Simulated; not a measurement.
Ideal-gas functions of FGaH$_{4}$SSi, SMILES `F[SiH](S)[GaH2]` at 400 K and 1 bar, from a frequency run at PBE0-D4/def2-TZVP.

Molar mass 152.91 g/mol, point group C1 (symmetry number 1), electronic degeneracy 1, moments of inertia 136.249, 355.507, 457.266 u Å². Harmonic wavenumbers (cm⁻¹, unscaled): 62, 101, 156, 218, 286, 336, 417, 512, 559, 648, 741, 808, 850, 877, 1956, 1972, 2223, 2700.

Use S(trans) = R[1.5 ln M + 2.5 ln T − 1.1517]; rotational temperatures θ = 24.2544 K / I; S(rot) = R[ln(√π/σ · √(T³/θAθBθC)) + 1.5]; for each mode x = 1.438777 ν̃/T, S = R[x/(eˣ − 1) − ln(1 − e⁻ˣ)] and H = RT x/(eˣ − 1); 1 cm⁻¹ = 0.0119627 kJ/mol; R = 8.31446 J/(mol·K).

Question: By hand: the entropy, in J/(mol·K).

Answer: Translation 177.7. Rotation: θ = 0.178, 0.0682, 0.053 K, giving 122.5. Vibration, mode by mode: 20.81, 16.78, 13.23, 10.55, 8.44, 7.23, 5.68, 4.32, 3.78, 2.94, 2.26, 1.87, 1.65, 1.53, 0.06, 0.06, 0.03, 0.01, in all 101.2. Electronic 0.0. Sum 401.4 J/(mol·K).

Question: By hand: H − E and G − E in kJ/mol, counted from the electronic energy.

Answer: Zero-point energy ½ × 15422 × 0.0119627 = 92.2; thermal vibration 20.7; translation, rotation and pV give 4 RT = 13.3. H − E = 126.2 kJ/mol, and G − E = 126.2 − 400 × 401.4/1000 = -34.4 kJ/mol.

Vibration gives 25 % of the entropy, 37.6 J/(mol·K) of it from the modes under 150 cm⁻¹: soft modes count most, and the harmonic formula is weakest for them. The sum counts one conformer and one mirror image; others add a mixing term.

Wall-clock times of runs on this molecule (8 atoms): PBE0-D4/def2-TZVP relaxation, 46 s; PBE0-D4/def2-TZVP vibrational analysis, 73 s. They ran on 4 threads of Intel Xeon Platinum 8488C. The hosts were shared, so the times are rough. The program was a development build.
